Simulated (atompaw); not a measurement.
Pseudopotential generation for thallium (Tl): PAW (atompaw), LDA (PW92), scalar-relativistic.

Input for atompaw 4.2.0.5:

```
Tl 81
LDA-PW scalarrelativistic loggrid 2001 logderivrange -3 5 201
6 6 5 4 0 0
6 1 1
0 0 0
c
c
c
c
c
v
c
c
c
c
v
c
c
c
c
2
2.95 2.40 2.55 2.65
y
0.2
n
y
0.55
n
y
0.2
n
bloechl sinc
3 0.5 ultrasoft
PWSCFOUT
UPFDX 0.0125d0 UPFXMIN -7.d0 UPFZMESH 81.d0
END
```

Command:

```bash
atompaw < Tl.input > Tl.log
```

Resulting log (summary file):

```
Completed calculations for Tl (AE)

 Exchange-correlation type: LDA, Perdew-Wang correlation

 Radial integration grid is logarithmic
 r0 =   8.4913029E-05 h =   6.8779554E-03   n =      2001 rmax =   8.0000000E+01

 Scalar relativistic calculation

 AEatom converged in  36 iterations
   nz     =  81.00
   delta  =       3.781345518605E-15

 All Electron Orbital energies:
  n  l      occupancy      energy
  1  0      2.0000000E+00 -6.2893486E+03
  2  0      2.0000000E+00 -1.1198987E+03
  3  0      2.0000000E+00 -2.6728377E+02
  4  0      2.0000000E+00 -5.9600783E+01
  5  0      2.0000000E+00 -9.6504557E+00
  6  0      2.0000000E+00 -7.2246346E-01
  2  1      6.0000000E+00 -9.6343599E+02
  3  1      6.0000000E+00 -2.2226639E+02
  4  1      6.0000000E+00 -4.4843008E+01
  5  1      6.0000000E+00 -5.6050651E+00
  6  1      1.0000000E+00 -1.8932088E-01
  3  2      1.0000000E+01 -1.7559146E+02
  4  2      1.0000000E+01 -2.7554348E+01
  5  2      1.0000000E+01 -1.1483134E+00
  4  3      1.4000000E+01 -8.4085936E+00

 Total energy
   Total                    :   -40469.94488364778954

 ---
 Completed calculations for Tl (SC)

 Exchange-correlation type: LDA, Perdew-Wang correlation

 Radial integration grid is logarithmic
 r0 =   8.4913029E-05 h =   6.8779554E-03   n =      2001 rmax =   8.0000000E+01

 Scalar relativistic calculation

 SCatom converged in   1 iterations
   nz     =  81.00
   delta  =       2.924172687471E-17

 Valence Electron Orbital energies:
  n  l      occupancy      energy
   6  0      2.0000000E+00 -7.2246346E-01
   6  1      1.0000000E+00 -1.8932088E-01

 Total energy
   Total                    :   -40469.94488364707649
   Valence                  :     -736.65334316389078

 PAW parameters:
       lmax =            2
         rc =    2.9667244337193339
        irc =         1522
   rc_shape =    2.4135851109347475
    rc_vloc =    2.5501157909759300
    rc_core =    2.6575585012827210
   Vloc: Non norm-conserving form with l= 3;e=   5.0000E-01
   Projector type: Bloechl + Gram-Schmidt ortho.
   Sinc^2 compensation charge shape zeroed at   2.4136E+00

 Number of basis functions     5
 No.   n  nodes  l      Energy         Cp coeff         Occ
  1    6    5    0   -0.7224635E+00 -0.6507277E+01  0.2000000E+01
  2  999    6    0    0.2000000E+00 -0.7539560E+01  0.0000000E+00
  3    6    4    1   -0.1893209E+00 -0.6465170E+01  0.1000000E+01
  4  999    5    1    0.5500000E+00  0.4416891E+01  0.0000000E+00
  5  999    3    2    0.2000000E+00 -0.2128445E+02  0.0000000E+00

 Eigenvalues of overlap operator (in the basis of projectors):
    1        2.23782480E-03
    2        1.45179942E-02
    3        5.13599046E-01
    4        2.05513794E+00
    5        3.01390441E+01

 Orbital leakage outside PAW augmentation regions
   orb  is_core?  %out_of_sphere
   1 0    T           0.00
   2 0    T           0.00
   3 0    T           0.00
   4 0    T           0.00
   5 0    T           0.00
   6 0    F          25.06
   2 1    T           0.00
   3 1    T           0.00
   4 1    T           0.00
   5 1    T           0.01
   6 1    F          65.47
   3 2    T           0.00
   4 2    T           0.00
   5 2    T           1.77
   4 3    T           0.00

 Summary of PAW energies
   Total valence energy     :   -736.65334435392037
   Smooth energy            :      1.17592884498049
   One center               :   -737.82927319890086
   Smooth kinetic           :      1.71116083658362
   Vloc energy              :     -1.51885393484806
   Smooth exch-corr         :     -4.66698967775331
   One-center xc            :   -730.08697152718173
```

The run took about 14 s on one core of a shared server CPU.
